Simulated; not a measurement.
Born–Oppenheimer molecular dynamics of ClGe2H5O2 (10 atoms, charge 0, multiplicity 1). It starts from a relaxed structure.

The calculation used RKS BLYP-D4/def2-SVP.

```yaml
ensemble: NVE (velocity Verlet)
time_step: 0.5 fs
steps_asked: 150
starting_velocities_drawn_for: 700 K
seed: 295391
```

Frames 2.5 fs apart, positions in Å, forces in eV/Å.

Velocities at 5 fs (Å/ps):

```
Ge 2.00 3.37 -0.03
Ge 0.71 -2.32 0.98
H 9.88 35.54 2.50
H -11.66 -13.66 16.90
H 0.20 -5.27 -4.64
Cl -0.01 -0.97 1.25
O -10.50 0.53 -10.89
H 15.13 25.92 4.66
O -2.52 -5.89 4.24
H -2.07 1.40 -26.29
```

```xyz
10
Properties=species:S:1:pos:R:3:forces:R:3 time_fs=5 energy_less_start_eV=0.207 T=500
Ge -0.253 -0.043 0.210 -1.22 -0.21 -1.00
Ge 0.006 0.090 2.645 -1.31 1.51 0.59
H -1.450 0.265 3.404 1.04 -0.33 -0.66
H 0.765 -1.111 3.164 0.32 -0.48 0.16
H 0.743 1.464 2.957 -0.07 -0.57 -0.15
Cl 1.737 -0.147 -0.754 0.08 0.04 -0.02
O -1.237 1.383 -0.396 0.50 -0.30 0.65
H -1.454 1.423 -1.349 0.19 -0.35 0.04
O -1.156 -1.543 -0.398 0.76 0.31 0.03
H -0.557 -2.097 -0.961 -0.28 0.37 0.35
10
Properties=species:S:1:pos:R:3:forces:R:3 time_fs=7.5 energy_less_start_eV=0.258 T=452
Ge -0.248 -0.035 0.210 -1.61 -0.32 -1.25
Ge 0.007 0.085 2.648 -0.84 0.91 0.56
H -1.397 0.343 3.391 0.58 -0.42 -0.47
H 0.743 -1.155 3.209 0.02 0.01 -0.09
H 0.744 1.436 2.942 0.20 -0.31 -0.10
Cl 1.737 -0.150 -0.751 0.12 0.07 -0.05
O -1.262 1.383 -0.420 0.88 -0.59 2.16
H -1.414 1.479 -1.357 0.02 -0.27 -1.26
O -1.160 -1.557 -0.387 1.10 0.37 -0.11
H -0.575 -2.078 -1.011 -0.47 0.55 0.61
10
Properties=species:S:1:pos:R:3:forces:R:3 time_fs=10 energy_less_start_eV=0.305 T=406
Ge -0.245 -0.027 0.208 -1.84 -0.47 -1.32
Ge 0.008 0.080 2.651 0.11 -0.04 0.13
H -1.313 0.397 3.352 -0.51 -0.29 0.07
H 0.722 -1.199 3.249 -0.22 0.44 -0.33
H 0.756 1.390 2.920 0.55 0.13 -0.01
Cl 1.738 -0.152 -0.748 0.14 0.08 -0.08
O -1.284 1.382 -0.438 0.70 -0.43 0.29
H -1.370 1.516 -1.419 0.31 -0.49 0.68
O -1.161 -1.570 -0.377 0.38 1.31 0.93
H -0.617 -2.031 -1.030 0.38 -0.24 -0.38
10
Properties=species:S:1:pos:R:3:forces:R:3 time_fs=12.5 energy_less_start_eV=0.398 T=317
Ge -0.243 -0.019 0.205 -1.96 -0.58 -1.22
Ge 0.009 0.076 2.654 0.92 -0.46 -0.38
H -1.259 0.434 3.318 -1.43 -0.04 0.56
H 0.689 -1.219 3.270 -0.24 0.49 -0.38
H 0.801 1.351 2.898 0.67 0.29 0.04
Cl 1.738 -0.154 -0.745 0.16 0.11 -0.11
O -1.303 1.379 -0.454 0.83 -0.42 -0.23
H -1.309 1.524 -1.450 0.23 -0.50 1.18
O -1.160 -1.578 -0.363 0.51 1.34 0.92
H -0.640 -1.993 -1.067 0.31 -0.21 -0.37
10
Properties=species:S:1:pos:R:3:forces:R:3 time_fs=15 energy_less_start_eV=0.324 T=387
Ge -0.243 -0.012 0.202 -2.00 -0.65 -0.98
Ge 0.010 0.071 2.657 0.52 0.30 -0.34
H -1.282 0.467 3.312 -0.88 -0.08 0.33
H 0.643 -1.211 3.269 -0.06 0.10 -0.21
H 0.882 1.327 2.878 0.34 -0.03 0.02
Cl 1.739 -0.156 -0.743 0.16 0.14 -0.15
O -1.319 1.374 -0.471 0.92 -0.78 1.48
H -1.235 1.506 -1.423 0.19 -0.11 -0.66
O -1.157 -1.581 -0.347 1.28 0.75 -0.24
H -0.649 -1.966 -1.121 -0.47 0.37 0.75
10
Properties=species:S:1:pos:R:3:forces:R:3 time_fs=17.5 energy_less_start_eV=0.287 T=423
Ge -0.245 -0.005 0.197 -1.95 -0.75 -0.63
Ge 0.012 0.067 2.660 -0.40 1.49 -0.15
H -1.355 0.494 3.325 0.32 -0.29 -0.18
H 0.593 -1.198 3.257 0.18 -0.49 0.08
H 0.984 1.300 2.860 -0.16 -0.43 0.02
Cl 1.740 -0.158 -0.740 0.14 0.17 -0.17
O -1.331 1.366 -0.482 0.98 -0.78 1.21
H -1.148 1.478 -1.425 0.10 0.03 -0.60
O -1.149 -1.581 -0.331 1.06 0.91 0.00
H -0.681 -1.921 -1.136 -0.27 0.14 0.44
10
Properties=species:S:1:pos:R:3:forces:R:3 time_fs=20 energy_less_start_eV=0.356 T=357
Ge -0.248 0.001 0.192 -1.79 -0.85 -0.22
Ge 0.013 0.063 2.663 -0.78 1.86 -0.10
H -1.412 0.505 3.329 0.98 -0.36 -0.41
H 0.553 -1.213 3.249 0.22 -0.68 0.17
H 1.077 1.250 2.842 -0.47 -0.54 0.07
Cl 1.741 -0.159 -0.738 0.12 0.20 -0.19
O -1.340 1.356 -0.489 1.48 -0.53 -0.75
H -1.059 1.452 -1.455 -0.47 -0.01 1.11
O -1.138 -1.577 -0.314 0.38 1.30 1.14
H -0.726 -1.870 -1.132 0.34 -0.40 -0.81
10
Properties=species:S:1:pos:R:3:forces:R:3 time_fs=22.5 energy_less_start_eV=0.304 T=407
Ge -0.253 0.006 0.187 -1.50 -0.93 0.21
Ge 0.014 0.061 2.665 -0.54 1.05 -0.09
H -1.413 0.496 3.309 0.96 -0.24 -0.31
H 0.525 -1.266 3.248 0.00 -0.21 -0.05
H 1.143 1.168 2.829 -0.47 -0.32 0.15
Cl 1.742 -0.160 -0.736 0.08 0.24 -0.21
O -1.343 1.343 -0.499 1.41 -0.48 -0.44
H -0.995 1.427 -1.430 -0.51 0.21 0.53
O -1.124 -1.569 -0.294 0.66 0.79 0.19
H -0.757 -1.837 -1.163 -0.08 -0.11 0.03
10
Properties=species:S:1:pos:R:3:forces:R:3 time_fs=25 energy_less_start_eV=0.291 T=419
Ge -0.259 0.011 0.182 -1.08 -0.97 0.64
Ge 0.015 0.060 2.667 0.06 -0.26 -0.36
H -1.361 0.473 3.273 0.24 0.07 0.08
H 0.496 -1.331 3.245 -0.21 0.36 -0.30
H 1.183 1.069 2.825 -0.15 0.12 0.24
Cl 1.744 -0.161 -0.735 0.04 0.27 -0.22
O -1.342 1.329 -0.509 0.64 -0.50 1.16
H -0.958 1.416 -1.382 0.11 0.54 -1.34
O -1.109 -1.558 -0.273 0.77 0.22 -0.87
H -0.792 -1.811 -1.193 -0.41 0.16 0.98
10
Properties=species:S:1:pos:R:3:forces:R:3 time_fs=27.5 energy_less_start_eV=0.311 T=400
Ge -0.266 0.014 0.178 -0.57 -0.92 0.97
Ge 0.015 0.059 2.670 0.84 -1.29 -0.93
H -1.296 0.455 3.241 -0.88 0.48 0.62
H 0.456 -1.375 3.225 -0.27 0.58 -0.38
H 1.214 0.977 2.835 0.22 0.50 0.30
Cl 1.746 -0.161 -0.734 0.00 0.30 -0.22
O -1.337 1.312 -0.517 0.87 -0.09 -0.09
H -0.921 1.434 -1.396 -0.35 0.42 -0.26
O -1.090 -1.546 -0.255 0.21 0.14 0.02
H -0.849 -1.779 -1.174 -0.08 -0.13 -0.03
10
Properties=species:S:1:pos:R:3:forces:R:3 time_fs=30 energy_less_start_eV=0.325 T=387
Ge -0.274 0.017 0.174 0.03 -0.74 1.18
Ge 0.016 0.057 2.671 0.90 -1.21 -1.17
H -1.279 0.464 3.245 -1.04 0.59 0.72
H 0.400 -1.388 3.183 -0.18 0.34 -0.27
H 1.256 0.914 2.863 0.20 0.52 0.28
Cl 1.748 -0.161 -0.733 -0.04 0.31 -0.19
O -1.329 1.296 -0.524 1.08 0.54 -1.49
H -0.904 1.476 -1.427 -0.83 0.07 1.04
O -1.071 -1.534 -0.237 -0.21 -0.11 0.77
H -0.910 -1.755 -1.158 0.07 -0.32 -0.88
10
Properties=species:S:1:pos:R:3:forces:R:3 time_fs=32.5 energy_less_start_eV=0.226 T=482
Ge -0.281 0.020 0.171 0.63 -0.43 1.29
Ge 0.018 0.054 2.671 0.06 -0.08 -0.85
H -1.318 0.507 3.289 0.05 0.25 0.22
H 0.334 -1.382 3.125 -0.02 -0.23 -0.02
H 1.308 0.879 2.907 -0.21 0.24 0.18
Cl 1.749 -0.160 -0.733 -0.08 0.33 -0.15
O -1.318 1.281 -0.537 0.23 0.65 -0.53
H -0.932 1.525 -1.407 -0.23 0.18 0.03
O -1.052 -1.522 -0.217 -0.33 -1.01 -0.74
H -0.969 -1.745 -1.179 -0.10 0.10 0.59
```

Of the whole run (75 fs, mean temperature of the second half 359 K): The conserved energy stayed within 0.18 meV per atom of its start (net change 0.12 meV per atom), so the integration is sound. Over the second half the temperature averaged 0.51 of the 700 K drawn at the start: a run that starts near a minimum puts about half its kinetic energy into the potential. A run of 0.075 ps of so small a system gives no equilibrium averages.

Run time: 3.8 min on 4 threads of Arm Neoverse V1 (shared host), peak memory 0.21 GiB.
